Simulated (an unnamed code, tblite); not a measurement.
Forces on Si(vinyl)(OAc)3 (C₈H₁₂O₆Si) at its PBE-D4/def2-SVP geometry. The state is a singlet with charge 0.

The xTB rows come from tblite.

GFN1-xTB (tblite), largest force 1.58 eV/Å:

```xyz
27
positions Å, forces eV/Å
Si    0.141   -0.547    0.116    0.000    0.886   -1.201
C     0.147   -2.025    1.221   -0.314   -0.521    0.422
C    -0.985   -2.651    1.599    0.348   -0.064    0.094
H     1.128   -2.383    1.579   -0.532   -0.091    0.022
H    -1.976   -2.308    1.257    0.567   -0.300    0.273
H    -0.967   -3.529    2.267   -0.118    0.479   -0.388
O     1.062   -0.738   -1.314    0.811   -0.347    1.117
C     2.385   -1.042   -1.201   -0.289    0.122    0.558
C     3.066   -1.110   -2.542    0.192   -0.004   -0.376
O     2.918   -1.227   -0.122   -0.706    0.170   -1.340
H     4.126   -1.390   -2.415   -0.496    0.132   -0.096
H     2.989   -0.126   -3.047    0.056   -0.497    0.363
H     2.548   -1.843   -3.192    0.273    0.344    0.436
O     0.781    0.874    0.807   -1.236   -0.342    0.534
C     0.036    1.579    1.706   -0.369   -0.499   -0.194
C     0.693    2.882    2.074    0.120    0.390    0.039
O    -1.037    1.177    2.116    1.392    0.458   -0.411
H     0.139    3.367    2.895    0.295   -0.210   -0.383
H     0.691    3.538    1.180   -0.060   -0.374    0.478
H     1.751    2.717    2.355   -0.610    0.010   -0.110
O    -1.449   -0.373   -0.451    0.762    1.090   -0.098
C    -1.967    0.789   -0.955    0.664    0.210    0.081
C    -3.455    0.677   -1.164   -0.451    0.015    0.014
O    -1.290    1.771   -1.177   -0.975   -1.235    0.188
H    -3.832    1.572   -1.687    0.149   -0.441    0.236
H    -3.946    0.588   -0.173    0.313    0.095   -0.520
H    -3.699   -0.242   -1.732    0.214    0.522    0.259
```

GFN2-xTB (tblite), largest force 1.85 eV/Å:

```
Si 0.147 1.293 -1.308
C -0.768 -1.082 0.837
C 0.498 0.086 -0.011
H -0.675 0.169 -0.196
H 0.801 -0.255 0.265
H -0.027 0.625 -0.488
O 0.469 -0.091 1.198
C -0.153 0.053 0.844
C 0.039 0.017 -0.304
O -0.755 0.209 -1.464
H -0.560 0.147 -0.075
H 0.058 -0.536 0.360
H 0.293 0.378 0.439
O -1.170 -0.501 0.213
C -0.572 -0.534 -0.114
C 0.151 0.233 -0.041
O 1.414 0.472 -0.521
H 0.303 -0.259 -0.430
H -0.056 -0.385 0.501
H -0.636 0.021 -0.132
O 0.797 0.891 -0.061
C 0.799 0.210 0.142
C -0.301 -0.092 0.046
O -0.833 -1.235 0.291
H 0.198 -0.480 0.269
H 0.325 0.100 -0.546
H 0.213 0.547 0.286
```

PBE-D4/def2-TZVP (unnamed code), largest force 0.53 eV/Å:

```
Si -0.034 0.380 -0.291
C -0.128 -0.172 0.137
C 0.131 0.058 -0.039
H -0.298 0.082 -0.086
H 0.305 -0.112 0.117
H -0.011 0.265 -0.204
O -0.297 0.063 0.391
C 0.060 -0.013 0.052
C 0.073 -0.006 -0.171
O -0.019 0.017 -0.121
H -0.290 0.075 -0.038
H 0.027 -0.246 0.139
H 0.140 0.177 0.173
O -0.155 -0.456 -0.215
C -0.102 -0.020 0.035
C 0.076 0.156 0.025
O 0.121 0.081 0.010
H 0.156 -0.134 -0.221
H -0.004 -0.158 0.232
H -0.278 0.039 -0.059
O 0.494 -0.091 0.155
C 0.043 0.094 -0.013
C -0.180 -0.011 -0.008
O -0.123 -0.096 -0.022
H 0.102 -0.248 0.139
H 0.123 0.031 -0.251
H 0.066 0.245 0.134
```

Wall time with 27 atoms in the input: PBE-D4/def2-TZVP single point in the unnamed code, 13 s on 4 threads on Arm Neoverse V2. The hosts were shared with other jobs. The unnamed code was a development build.
